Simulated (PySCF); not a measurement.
Does the drawn structure hold up?

C4H8AlN3Si. Drawn bonds (atoms numbered from 1): N1≡C2, C2–C3, C3–N4, N4=C5, C5–Al6, Al6–N7, N7≡C8, C8–Si9, C3–H10, C3–H11, C5–H12, Al6–H13, Al6–H14, Si9–H15, Si9–H16, Si9–H17.

Geometry after optimisation with GFN2-xTB (Å):

```
atom  x, y, z in Å
N1    -0.601    2.155    0.933
C2    -1.287    1.241    0.870
C3    -2.104    0.064    0.743
N4    -1.450   -0.880   -0.157
C5    -2.037   -1.461   -1.135
Al6   -0.056   -1.989   -1.056
N7     1.255   -0.799   -0.141
C8     1.847    0.164    0.069
Si9    2.847    1.723    0.406
H10   -2.198   -0.400    1.732
H11   -3.105    0.346    0.378
H12   -3.099   -1.218   -1.311
H13    0.585   -1.668   -2.443
H14    0.179   -3.321   -0.307
H15    1.973    2.637    1.120
H16    3.975    1.240    1.204
H17    3.269    2.178   -0.916
```

Here a drawn bond counts as lost beyond 1.3 times the sum of covalent radii plus 0.1 Å; another pair counts as a new contact within 1.08 times that sum, or 1.2 times among H, C, N, O, F, S and Cl. Covalent radii used (Å): Al 1.21, C 0.73, H 0.31, N 0.71, Si 1.11.

(1) Which drawn bonds no longer describe this geometry, and which new contacts appear?

(2) How long is each drawn bond in this geometry?

Answers

(1) No drawn bond is lost. New contacts: N4–Al6 (1.99 Å; radii sum 1.92 Å). The tight-binding optimisation can itself be at fault, so a check at a higher level is due before the drawing is dismissed.

(2) 
```csv
drawn bond,length (Å),over radii sum
N1–C2,1.144,0.79
C2–C3,1.438,0.99
C3–N4,1.459,1.01
N4–C5,1.281,0.89
C5–Al6,2.052,1.06
Al6–N7,1.993,1.04
N7–C8,1.150,0.80
C8–Si9,1.883,1.02
C3–H10,1.097,1.05
C3–H11,1.102,1.06
C5–H12,1.103,1.06
Al6–H13,1.561,1.03
Al6–H14,1.546,1.02
Si9–H15,1.453,1.02
Si9–H16,1.464,1.03
Si9–H17,1.460,1.03
```

All values are computed, not measured.

Run time: the PBE0/pcSseg-1 NMR shielding run behind this (17 atoms in its input) took 58 s (wall time) on one thread of Arm Neoverse V1, with a peak memory of 0.93 GiB. The host was shared with other jobs.
